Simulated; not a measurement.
The gradient vanishes at this geometry of H2OSi.

```xyz
4

Si    -0.0450     0.2453     0.3620
O      1.3551    -0.6243     0.0752
H     -0.1763     1.1568    -0.8146
H     -1.1337    -0.7778     0.3774
```
Charge 0, spin multiplicity 3.

Task: Is this stationary point a minimum or a saddle point for frozen-core CCSD(T)/def2-TZVP, unrestricted? Give the evidence from the Hessian.

Result: Minimum. Modes (cm⁻¹): 479, 703, 849, 859, 2140, 2180. At this level the state lies 2.67 eV above the end found at multiplicity 1. At this point <S²> of the reference = 2.01.
